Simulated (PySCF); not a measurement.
**Electronic structure of Cf⁶⁴⁺ (californium, charge +64) at the UHF level**

Configuration: [Ar] 3d10 4s2 4p4, high-spin 3P determinant. Computed with PySCF 2.14 in an even-tempered Gaussian basis (18 s from 10 bohr⁻², ratio 2.5; 14 p from 13 bohr⁻², ratio 2.5; 8 d from 23 bohr⁻², ratio 2.5; 4 f from 65 bohr⁻², ratio 2.7; 4 g from 97 bohr⁻², ratio 2.7), with scalar relativity by spin-free X2C-1e.

| Quantity | Value |
| --- | --- |
| Total energy | -29409.465350 hartree |
| One-electron energy | -33824.7248 hartree |
| Hartree (Coulomb) energy | 4797.0249 hartree |
| Exchange energy | -381.7655 hartree |
| ⟨S²⟩ | 2.0003 |
| ⟨L²⟩ | 2.001 |
| Sum of ⟨r⟩ | 4.381 bohr |
| Sum of ⟨r²⟩ | 0.8895 bohr² |
| Traceless quadrupole moment −½Σ⟨3z² − r²⟩ along its main axis | -0.0357 e·bohr² |

```csv
shell,electrons,mean orbital energy (eV),spread (eV),"rms radius, mean of both spins (bohr)"
1s α,1,-139823.9,0,0.0138
1s β,1,-139816.8,0,0.0138
2s α,1,-30172.5,0,0.0560
2s β,1,-30168.6,0,0.0560
2p α,3,-25446.9,4.638,0.0537
2p β,3,-25439.4,3.409,0.0537
3s α,1,-10622.4,0,0.141
3s β,1,-10615.1,0,0.141
3p α,3,-9292.2,8.285,0.146
3p β,3,-9282.1,2.721,0.146
3d α,5,-8184.8,7.450,0.134
3d β,5,-8180.1,3.908,0.134
4s α,1,-5131.9,0,0.282
4s β,1,-5092.9,0,0.282
4p α,3,-4623.4,10.869,0.299
4p β,1,-4606.2,0,0.299
```

Spin-orbit coupling is strong in this species (close to jj coupling), so the high-spin LS determinant is a model state, not a physical level.

Densities and radii are taken from the X2C orbitals without a picture-change correction, which distorts them close to the nucleus.

Spin-orbit constants ζ (cm⁻¹) from the X2C one-electron operator on these orbitals: bare nucleus, nucleus screened by l(l+1)(2l+1)/3 electrons, and screened by the Breit-Pauli mean field of the electrons.

```csv
shell,bare,screened nucleus,mean field
2p,24480000,23980000,23850000
3p,6060000,5936000,5909000
3d,894700,803400,788600
4p,2078000,2036000,2027000
```

To first order the Landé constant is A = -1014000 cm⁻¹, so the lowest level has J = 2 and lies 126 eV below the centre of the term. This holds in LS coupling only, and this species is close to jj coupling.

The PySCF run behind this took 14 s of wall time on 2 threads of Arm Neoverse V1. The host was shared, so the time is rough. Work shared with other runs, such as the integrals, isn't counted.
